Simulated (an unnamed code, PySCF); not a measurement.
Pulling on the B1–H2 bond in BH3O (SMILES BO) (multiplicity 1 held, fragments rigid). Energies count from the point at 1.192 Å.
Geometry at that point (charge 0, multiplicity 1):
```xyz
5

B     -0.4484    -0.5534     0.0610
H     -0.3382    -1.3375     0.9518
H     -1.3024    -0.6419    -0.7734
O      0.4452     0.4596     0.0279
H      0.3210     1.0699    -0.7069
```

Restricted levels (R-, RO-) in cc, def2 and unpolarised 6-31G sets keep to the state of the molecule at rest. Unrestricted levels (U-) break spin symmetry where that is lower. Levels need not reach the same state.

Cores are frozen in the correlated methods. Rows in 6-31G* carry no dispersion term and start afresh at each structure (6-31G* with six Cartesian d functions).

Run with the unnamed code (Gaussian basis) for Hartree–Fock, density functionals and correlated methods; PySCF for 6-31G* rows. Each number belongs to the level named beside it.

```json
[
 {"level": "U-HF/6-31G*", "energy at R = 3.814 Å (eV)": "3.920"},
 {"level": "R-PBE/cc-pVTZ", "energy at R = 3.814 Å (eV)": "5.583"},
 {"level": "R-B3LYP/6-31G*", "energy at R = 3.814 Å (eV)": "?"},
 {"level": "U-B3LYP/6-31G*", "energy at R = 3.814 Å (eV)": "4.838"},
 {"level": "U-B3LYP/cc-pVTZ", "energy at R = 3.814 Å (eV)": "4.758"},
 {"level": "R-wB97X-V/cc-pVTZ", "energy at R = 3.814 Å (eV)": "?"},
 {"level": "U-wB97X-V/cc-pVTZ", "energy at R = 3.814 Å (eV)": "4.839"},
 {"level": "U-SCS-MP2/cc-pVTZ", "energy at R = 3.814 Å (eV)": "4.823"},
 {"level": "R-CCSD(T)/cc-pVTZ", "energy at R = 3.814 Å (eV)": "4.360"}
]
```

Restricted coupled cluster breaks down on a bond stretched this far, so the R-CCSD(T) value of 4.360 eV, below the unrestricted density-functional and SCS-MP2 values, shows a failure of the method and is not the bond's true energy.

Task: Some entries are withheld; supply them.

Result: 
- R-B3LYP/6-31G*, energy at R = 3.814 Å (eV): 6.286
- R-wB97X-V/cc-pVTZ, energy at R = 3.814 Å (eV): 6.911

Doubts at one or more of the structures used: a spin-contaminated determinant (U-HF/6-31G*, U-B3LYP/6-31G*, U-B3LYP/cc-pVTZ, U-wB97X-V/cc-pVTZ, U-SCS-MP2/cc-pVTZ); a restricted determinant that unrestricted orbitals would lower (R-PBE/cc-pVTZ, R-B3LYP/6-31G*, R-wB97X-V/cc-pVTZ, R-CCSD(T)/cc-pVTZ); other coupled-cluster roots lie near (R-CCSD(T)/cc-pVTZ); T1 above 0.05 (R-CCSD(T)/cc-pVTZ).

The unnamed code is a program for electronic structure.
